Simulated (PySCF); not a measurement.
Intended: C4CoO4 (SMILES [O+]#[C-]->[Co+](<-[C-]#[O+])(<-[C-]#[O+])<-[C-]#[O+]), charge +1, singlet, at a GFN2-xTB geometry (such geometries of metal compounds can be far from the true shape) (the multiplicity is a formal guess), DF-HF/def2-SV(P) (PySCF).

The PySCF input:
```python
from pyscf import gto, scf

mol = gto.Mole()
mol.atom = '''
Co    0.00000000   -0.00000000    0.00000000
O     1.97886498    2.00966700   -4.73543981
C     1.21934945    1.23832923   -2.91791301
O    -1.97886498   -2.00966700    4.73543981
C    -1.21934945   -1.23832923    2.91791301
O     0.26105482   -5.10641606   -2.05801448
C     0.16085840   -3.14650349   -1.26812027
O    -0.26105482    5.10641606    2.05801448
C    -0.16085840    3.14650349    1.26812027
'''
mol.basis = 'def2-sv(p)'
mol.charge = 1
mol.verbose = 4
mol.build()

mf = scf.RHF(mol)
mf = mf.density_fit(auxbasis='def2-universal-jkfit')
mf.kernel()
mf.analyze()
```

It wrote (shortened):

```
MO #22  energy= -0.927107810264124 occ= 2
MO #23  energy= -0.926001105469788 occ= 2
MO #24  energy= -0.925926877970821 occ= 2
MO #25  energy= -0.925079216975206 occ= 2
MO #26  energy= -0.714144565027567 occ= 2
MO #27  energy= -0.642194160589912 occ= 2
MO #28  energy= -0.622304371582783 occ= 2
MO #29  energy= -0.62119176963062  occ= 2
MO #30  energy= -0.621134549765873 occ= 2
MO #31  energy= -0.621122892187499 occ= 2
MO #32  energy= -0.620987290401433 occ= 2
MO #33  energy= -0.620974346226913 occ= 2
MO #34  energy= -0.620859147119864 occ= 2
MO #35  energy= -0.620750755295981 occ= 2
MO #36  energy= -0.620660280641687 occ= 2
MO #37  energy= -0.605414885912028 occ= 2
MO #38  energy= -0.582993080355419 occ= 2
MO #39  energy= -0.580747792821942 occ= 2
MO #40  energy= -0.580555532809563 occ= 2
MO #41  energy= -0.573372976151612 occ= 2
MO #42  energy= -0.172962397918754 occ= 0
MO #43  energy= -0.161192571867497 occ= 0
MO #44  energy= -0.157654876204289 occ= 0
MO #45  energy= -0.156293201949835 occ= 0
MO #46  energy= -0.156139838611981 occ= 0
MO #47  energy= -0.154244564217561 occ= 0
MO #48  energy= -0.154197325727544 occ= 0
MO #49  energy= -0.153153973131719 occ= 0
 ** Mulliken pop on meta-lowdin orthogonal AOs  **
 ** Mulliken pop  **
 ** Mulliken atomic charges  **
charge of    0Co =      0.83668
charge of    1O =     -0.20781
charge of    2C =      0.24862
charge of    3O =     -0.20749
charge of    4C =      0.24830
charge of    5O =     -0.20822
charge of    6C =      0.24895
charge of    7O =     -0.20744
charge of    8C =      0.24842

WARN: System has nonzero charge 1; the dipole moment is origin-dependent.
Location of origin: [0. 0. 0.]

Dipole moment(X, Y, Z, Debye): -0.00050,  0.00176,  0.00179
```

### Question
What went wrong, and how is it mended?

### Answer
Coordinates in bohr were typed where the program reads ångström. The run doesn't converge: `SCF not converged.`. Mend: convert the coordinates to ångström or declare the unit.
```diff
-O     1.97886498    2.00966700   -4.73543981
-C     1.21934945    1.23832923   -2.91791301
-O    -1.97886498   -2.00966700    4.73543981
-C    -1.21934945   -1.23832923    2.91791301
-O     0.26105482   -5.10641606   -2.05801448
-C     0.16085840   -3.14650349   -1.26812027
-O    -0.26105482    5.10641606    2.05801448
-C    -0.16085840    3.14650349    1.26812027
+    O     1.04717025    1.06346998   -2.50588683
+    C     0.64525194    0.65529561   -1.54409307
+    O    -1.04717025   -1.06346998    2.50588683
+    C    -0.64525194   -0.65529561    1.54409307
+    O     0.13814426   -2.70219901   -1.08905436
+    C     0.08512260   -1.66505794   -0.67106035
+    O    -0.13814426    2.70219901    1.08905436
+    C    -0.08512260    1.66505794    0.67106035
 '''
```
The mended run converges to -1831.42136 Eh.
